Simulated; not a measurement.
C8H14CuNO⁺, that is Cu(acnac)(C3H6) with one electron fewer. Total charge 1; doublet. Geometry PBE-D4/def2-SVP; atoms count from 1.

Cartesian coordinates in Å:
```
Cu -1.104 0.393 -0.144
O -0.729 -1.110 -1.310
C 0.395 -1.653 -1.535
C 0.462 -2.746 -2.564
C 1.613 -1.232 -0.896
C 1.762 -0.121 -0.009
C 3.125 0.101 0.599
N 0.760 0.703 0.267
H 1.206 -2.511 -3.352
H 0.799 -3.685 -2.075
H -0.530 -2.907 -3.021
H 2.528 -1.777 -1.171
H 3.479 -0.812 1.119
H 3.127 0.943 1.316
H 3.861 0.322 -0.202
H 1.013 1.387 0.996
C -3.060 0.683 0.475
C -2.356 1.831 0.812
C -1.864 2.165 2.190
H -3.284 -0.092 1.230
H -3.605 0.614 -0.482
H -2.339 2.659 0.076
H -0.877 2.669 2.175
H -2.565 2.895 2.652
H -1.817 1.281 2.855
```

No other spin state of charge 1 was run.

Problem. Estimate the Mulliken populations from the PBE0/def2-TZVP orbitals of the program.

Solution. 
```json
{"atom": "Cu1", "charge (e)": "0.15", "spin (α − β)": "0.16", "d electrons": "9.69"}
{"atom": "O2", "charge (e)": "-0.31", "spin (α − β)": "0.20", "d electrons": "–"}
{"atom": "C3", "charge (e)": "0.38", "spin (α − β)": "-0.06", "d electrons": "–"}
{"atom": "C4", "charge (e)": "-0.38", "spin (α − β)": "0.01", "d electrons": "–"}
{"atom": "C5", "charge (e)": "-0.24", "spin (α − β)": "0.55", "d electrons": "–"}
{"atom": "C6", "charge (e)": "0.19", "spin (α − β)": "-0.16", "d electrons": "–"}
{"atom": "C7", "charge (e)": "-0.38", "spin (α − β)": "0.02", "d electrons": "–"}
{"atom": "N8", "charge (e)": "-0.26", "spin (α − β)": "0.34", "d electrons": "–"}
{"atom": "H9", "charge (e)": "0.17", "spin (α − β)": "0.00", "d electrons": "–"}
{"atom": "H10", "charge (e)": "0.17", "spin (α − β)": "0.00", "d electrons": "–"}
{"atom": "H11", "charge (e)": "0.18", "spin (α − β)": "0.00", "d electrons": "–"}
{"atom": "H12", "charge (e)": "0.19", "spin (α − β)": "-0.02", "d electrons": "–"}
{"atom": "H13", "charge (e)": "0.18", "spin (α − β)": "-0.01", "d electrons": "–"}
{"atom": "H14", "charge (e)": "0.15", "spin (α − β)": "0.00", "d electrons": "–"}
{"atom": "H15", "charge (e)": "0.18", "spin (α − β)": "0.00", "d electrons": "–"}
{"atom": "H16", "charge (e)": "0.25", "spin (α − β)": "-0.01", "d electrons": "–"}
{"atom": "C17", "charge (e)": "-0.28", "spin (α − β)": "0.01", "d electrons": "–"}
{"atom": "C18", "charge (e)": "0.06", "spin (α − β)": "-0.02", "d electrons": "–"}
{"atom": "C19", "charge (e)": "-0.42", "spin (α − β)": "0.00", "d electrons": "–"}
{"atom": "H20", "charge (e)": "0.18", "spin (α − β)": "0.00", "d electrons": "–"}
{"atom": "H21", "charge (e)": "0.18", "spin (α − β)": "0.00", "d electrons": "–"}
{"atom": "H22", "charge (e)": "0.18", "spin (α − β)": "0.00", "d electrons": "–"}
{"atom": "H23", "charge (e)": "0.14", "spin (α − β)": "0.00", "d electrons": "–"}
{"atom": "H24", "charge (e)": "0.18", "spin (α − β)": "0.00", "d electrons": "–"}
{"atom": "H25", "charge (e)": "0.15", "spin (α − β)": "0.00", "d electrons": "–"}
```
Mulliken values and Mayer orders depend strongly on the basis.

Problem. Where does the spin sit?

Solution. Summed by element: Cu 0.16, O 0.20, C 0.34, N 0.34, H -0.05, of 1 unpaired in all. Largest on single atoms: C5 0.55, N8 0.34, O2 0.20.

Problem. And the Mayer bond orders between bonded heavy atoms (over 0.3)?

Solution. Cu1–O2 0.51 (1.94 Å); Cu1–N8 0.66 (1.93 Å); Cu1–C17 0.52 (2.07 Å); Cu1–C18 0.41 (2.13 Å); O2–C3 1.54 (1.27 Å); C3–C4 1.02 (1.50 Å); C3–C5 1.17 (1.44 Å); C5–C6 1.24 (1.43 Å); C6–C7 0.99 (1.51 Å); C6–N8 1.61 (1.33 Å); C17–C18 1.46 (1.39 Å); C18–C19 1.02 (1.50 Å).
